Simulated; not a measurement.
The numbers below are computed, except where a source is named.
Rg, 111 electrons, occupied as [Rn] 5f14 6d10 7s1 (a chosen configuration; the ground configuration is not known).

Level of theory: scalar-relativistic Kohn-Sham, exchange-only PBE, spin-polarised, spherical densities, point nucleus; open shells are filled with parallel spins first (spin-orbit coupling, left out, can overturn this in heavy ions) (a radial shooting solver on a logarithmic mesh with Libxc functionals).

Energy parts (eV):
| part | energy |
|---|---|
| total | -1249458.93 |
| kinetic | 1671062.91 |
| electron-nucleus | -3348023.61 |
| Hartree | 445614.07 |
| exchange | -18112.30 |

Orbitals (lengths in bohr, moments of r in powers of bohr; r(90%) holds 90 % of the orbital's charge):
orbital  occ.  eigenvalue (eV)       <r>   <1/r>  r(90%)      <r^4>
1s up       1        -188951.8  0.009892   187.6  0.0189  6.430e-08
1s down     1        -188951.8  0.009892   187.6  0.0189  6.430e-08
2s up       1        -38301.11   0.04162   44.08  0.0659  7.885e-06
2s down     1        -38301.11   0.04162   44.08  0.0659  7.885e-06
2p up       3        -28724.27   0.04206   30.99  0.0692  9.647e-06
2p down     3        -28724.27   0.04206   30.99  0.0692  9.647e-06
3s up       1        -10224.09    0.1088   15.64   0.161  0.0002819
3s down     1        -10224.08    0.1088   15.64   0.161  0.0002819
3p up       3        -7671.945    0.1187   12.12   0.178  0.0004214
3p down     3        -7671.938    0.1187   12.12   0.178  0.0004214
3d up       5        -6140.250    0.1095   10.92   0.169  0.0003395
3d down     5        -6140.245    0.1095   10.92   0.169  0.0003395
4s up       1        -2897.197    0.2322   6.814   0.332   0.005286
4s down     1        -2897.188    0.2322   6.814   0.332   0.005286
4p up       3        -2073.721    0.2612   5.501   0.376   0.008664
4p down     3        -2073.711    0.2612   5.501   0.376   0.008663
4d up       5        -1490.839    0.2698   4.923   0.397    0.01055
4d down     5        -1490.828    0.2698   4.923   0.397    0.01055
4f up       7        -945.4055    0.2564   4.565   0.390   0.009666
4f down     7        -945.3948    0.2564   4.565   0.390   0.009666
5s up       1        -738.3623    0.4595   3.214   0.646    0.07722
5s down     1        -738.3509    0.4595   3.214   0.646    0.07721
5p up       3        -466.0364    0.5332   2.612   0.754     0.1430
5p down     3        -466.0211    0.5332   2.612   0.754     0.1430
5d up       5        -255.0394    0.6028   2.227   0.868     0.2482
5d down     5        -255.0156    0.6028   2.227   0.868     0.2482
5f up       7         -61.9351    0.7305   1.778    1.10     0.6588
5f down     7         -61.9066    0.7303   1.778    1.10     0.6572
6s up       1        -126.4311    0.9463   1.447    1.33      1.400
6s down     1        -126.4080    0.9462   1.447    1.33      1.398
6p up       3         -55.1014     1.200   1.095    1.72      3.840
6p down     3         -55.0211     1.198   1.097    1.71      3.796
6d up       5          -5.6170     1.890  0.6948    2.95      36.81
6d down     5          -5.1644     1.873  0.7020    2.92      36.20
7s up       1          -8.0138     2.590  0.4920    3.85      96.59
7s down     0          -7.2868     2.608  0.4906    3.90      102.2

The highest occupied level is 6d down at -5.164 eV. The configuration is held as typed, so some empty levels lie below it. The density falls to 0.001 e/bohr^3 at r = 4.41 bohr.

Timing: the run behind this took 0.4 s of wall time on one thread (processor not recorded).
